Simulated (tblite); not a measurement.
Compound: C9H14.
SMILES with atom numbers: `[CH2:1]=[CH:2][C:3](=[CH2:4])[CH:5]1[CH2:6][CH2:7][CH2:8][CH2:9]1` (hydrogens: H10, H11 on C1; H12 on C2; H13, H14 on C4; H15 on C5; H16, H17 on C6; H18, H19 on C7; H20, H21 on C8; H22, H23 on C9)

Geometry (GFN2-xTB, Å), atoms numbered from 1 in this order:
```
atom  x, y, z in Å
C1     1.939    0.904   -2.191
C2     2.164    1.019   -0.888
C3     1.389    0.427    0.200
C4     1.829    0.564    1.451
C5     0.122   -0.301   -0.156
C6    -0.540   -1.133    0.943
C7    -1.908   -1.451    0.344
C8    -2.301   -0.182   -0.434
C9    -1.017    0.655   -0.552
H10    1.122    0.336   -2.602
H11    2.584    1.381   -2.910
H12    3.016    1.601   -0.559
H13    2.736    1.105    1.667
H14    1.323    0.144    2.300
H15    0.333   -0.968   -0.998
H16    0.029   -2.026    1.197
H17   -0.672   -0.531    1.843
H18   -1.823   -2.299   -0.337
H19   -2.642   -1.709    1.107
H20   -3.076    0.376    0.092
H21   -2.693   -0.439   -1.417
H22   -1.036    1.487    0.154
H23   -0.883    1.070   -1.549
```

Computed values, GFN2-xTB/tblite, gas phase, harmonic and unscaled. The method is semi-empirical: single wavenumbers can be off by several per cent or more. One conformer, not necessarily the lowest.

Harmonic wavenumbers (cm⁻¹): 43.1, 56.2, 128.6, 152.0, 162.9, 272.2, 318.8, 435.8, 468.7, 488.4, 557.0, 618.2, 660.6, 745.1, 803.6, 837.6, 872.5, 884.4, 894.3, 921.3, 960.4, 992.2, 1007.1, 1010.0, 1015.5, 1019.9, 1047.5, 1118.8, 1130.7, 1169.7, 1188.3, 1198.0, 1230.9, 1246.0, 1264.7, 1293.1, 1303.5, 1307.5, 1315.5, 1319.6, 1366.7, 1417.4, 1428.8, 1485.0, 1493.0, 1499.6, 1515.2, 1669.7, 1673.8, 2928.1, 2971.7, 2979.5, 2990.6, 3000.1, 3001.5, 3007.0, 3011.2, 3018.2, 3042.7, 3102.3, 3107.2, 3129.3, 3143.1.

A = 2789, B = 1152, C = 922.0 MHz; mass 122.110 u (most abundant isotopes); point group C1, symmetry number 1.

Task: Zero-point energy?

Result: ½Σν̃ = 44721 cm⁻¹ = 534.98 kJ/mol.

Task: What is S at 500 K and 1 bar for an ideal gas of classical rigid rotors and harmonic oscillators?

Result: Translation 179.53, rotation 128.09, vibration 201.22: S = 508.8 J/(mol K).

Task: And Cp and H(500 K) − H(0)?

Result: Cp = 259.25 J/(mol K), of which vibrations give 226.00 (their classical limit is 63 R = 523.8); H(500 K) − H(0) = 69.84 kJ/mol without the zero-point energy, 53.21 from vibrations.

Task: How do the functions run with temperature in this model?

Result: 
```csv
T (K),S (J/(mol K)),Cp (J/(mol K)),H − H(0) (kJ/mol),G − H(0) (kJ/mol),ln q(vib)
100,288.9,72.8,5.32,-23.57,1.79
200,350.0,109.3,14.34,-55.66,4.14
300,403.3,158.8,27.66,-93.34,6.46
800,654.5,359.3,163.97,-359.62,19.19
1000,739.6,402.8,240.42,-499.18,24.27
```

q(vib) and H(0) count from the zero-point level.

Task: Blend soft modes into free rotors: weight 1/[1 + (100 cm⁻¹/ν̃)⁴] for the oscillator and the rest for a rotor with moment μB/(μ + B), μ = h/(8π²ν), B = 10⁻⁴⁴ kg m². What vibrational entropy results?

Result: 185.32 J/(mol K) in place of 201.22, which changes −T·S at 500 K by +7.95 kJ/mol.

Task: What must be added to the electronic energy to get the Gibbs energy at 500 K and 1 bar?

Result: ZPE + [H(500 K) − H(0)] − T·S = 534.98 + 69.84 − 254.42 = 350.40 kJ/mol.

Task: Which modes carry the vibrational entropy at 500 K?

Result: 43.1 cm⁻¹: 25.67; 56.2 cm⁻¹: 23.47; 128.6 cm⁻¹: 16.63; 152.0 cm⁻¹: 15.26; 162.9 cm⁻¹: 14.69; 272.2 cm⁻¹: 10.55 J/(mol K); the other 57 give 94.95 together.

Hindered rotation and anharmonicity are outside this model. Other conformers, if any are populated, would add a mixing term that is left out. The structure is chiral; the term R ln 2 for an equal mix with its mirror image is left out.
